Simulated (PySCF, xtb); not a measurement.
Constitutional and geometric isomers with formula C3H6Si. Gas-phase values, no solvent. One relaxed conformer stands for each flexible species; it need not be the lowest. Strings in code marks are SMILES.

Quantity: electronic energy of isomers of C3H6Si relative to `C1=C[SiH2]C1`, in kJ/mol.

Level 1: PBE-D3(BJ)/def2-TZVP (PySCF)
Level 2: GFN2-xTB (xtb)

| species | level 1 | level 2 |
|---|---|---|
| `C=CC=[SiH2]` (C–C–C–Si torsion 180°) | 75.4 | 39.91 |
| `C=[Si]1CC1` | 130.4 | 176.9 |
| `[SiH3]C1=CC1` | 131.5 | 73.6 |
| `C1=[SiH]CC1` | 91.0 | 82.2 |
| `C#C[SiH2]C` | 26.59 | 31.95 |
| `C=C1C[SiH2]1` | 82.0 | 73.3 |
| `CC=C=[SiH2]` | 116.8 | 82.1 |
| `CC1=C[SiH2]1` | 60.0 | 88.4 |
| `[SiH2]=C1CC1` | 136.2 | 70.0 |
| `C=C[SiH]=C` (C–C–Si–C torsion 2°) | 74.7 | 108.5 |
| `[SiH3]C1C=C1` | 166.4 | 103.6 |
| `CC#C[SiH3]` | 36.79 | -22.72 |
